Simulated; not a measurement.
Total energies of Au(tfac)(C3H6) (C₈H₁₀AuF₃O₂) from the program at PBE0-D4/def2-SVP, gas phase (1 Eh = 27.2114 eV = 2625.5 kJ/mol). The reference geometry is relaxed at PBE-D4/def2-SVP.

```json
{"state": "charge 0 singlet", "geometry": "reference", "energy (Eh)": "-895.24207"}
{"state": "charge 1 doublet", "geometry": "reference", "energy (Eh)": "-894.93146"}
{"state": "charge 1 doublet", "geometry": "relaxed at PBE-D4/def2-SVP", "energy (Eh)": "-894.93838"}
{"state": "charge -1 doublet", "geometry": "reference", "energy (Eh)": "-895.23538"}
{"state": "free Au atom (doublet)", "geometry": "–", "energy (Eh)": "-135.69676"}
{"state": "free O atom (triplet)", "geometry": "–", "energy (Eh)": "-74.92490"}
{"state": "free C atom (triplet)", "geometry": "–", "energy (Eh)": "-37.76066"}
{"state": "free F atom (doublet)", "geometry": "–", "energy (Eh)": "-99.54906"}
{"state": "free H atom (doublet)", "geometry": "–", "energy (Eh)": "-0.50029"}
```

In the def2 sets Au takes a core potential; there is no spin–orbit coupling.

Task: Work out the vertical ionisation energy to the doublet.

Result: E(charge 1 doublet) − E(charge 0 singlet) = -894.93146 − (-895.24207) = 0.31061 Eh = 8.45 eV. For comparison, −ε of the highest occupied level is 6.71 eV at this level, 1.74 eV less.

Task: Work out the vertical electron affinity, to the doublet.

Result: E(charge 0 singlet) − E(charge -1 doublet) = -895.24207 − (-895.23538) = -0.00669 Eh = -0.18 eV; negative, so the extra electron isn't bound. The basis lacks diffuse functions, which makes affinities too small.

Task: Give the fundamental gap IE − EA, the Mulliken electronegativity (IE + EA)/2 and the hardness (IE − EA)/2.

Result: From the values in Eh: IE − EA = 0.31061 − (-0.00669) = 0.31730 Eh = 8.63 eV; (IE + EA)/2 = 4.14 eV; (IE − EA)/2 = 4.32 eV. The HOMO–LUMO gap of the same run is 5.29 eV, 3.34 eV smaller than the fundamental gap.

Task: How much does the charge 1 doublet relax, and what is the adiabatic ionisation energy?

Result: Relaxation: -894.93146 − (-894.93838) = 0.00692 Eh = 0.19 eV. Adiabatic ionisation energy: 0.30369 Eh = 8.26 eV, without zero-point energy. 

Task: What is the binding energy per atom against free atoms?

Result: Atoms: 1 × (-135.69676) + 2 × (-74.92490) + 8 × (-37.76066) + 3 × (-99.54906) + 10 × (-0.50029) = -891.28192 Eh. Binding: -891.28192 − (-895.24207) = 3.96015 Eh = 107.76 eV, or 4.49 eV for each of 24 atoms (no zero-point energy, no counterpoise term).

At PBE0-D4/def2-SVP the highest occupied level of the charge -1 doublet lies above zero (up to 1.85 eV). By energy differences it is unbound by 0.18 eV (vertical, against the charge 0 singlet, at PBE0-D4/def2-SVP) and held by the finite basis.

Run times: 4 timed runs behind this (PBE0-D4/def2-SVP single point; inputs of 24 atoms) took 14 to 41 s of wall time each, on 6 threads of Intel Xeon at 2.5 GHz. Launch command: `dft run in.yaml --threads 6 --pin off --events-out ev --progress --plain --max-ram 7833MiB`. The hosts were shared, so the times are rough. The program was a development build.
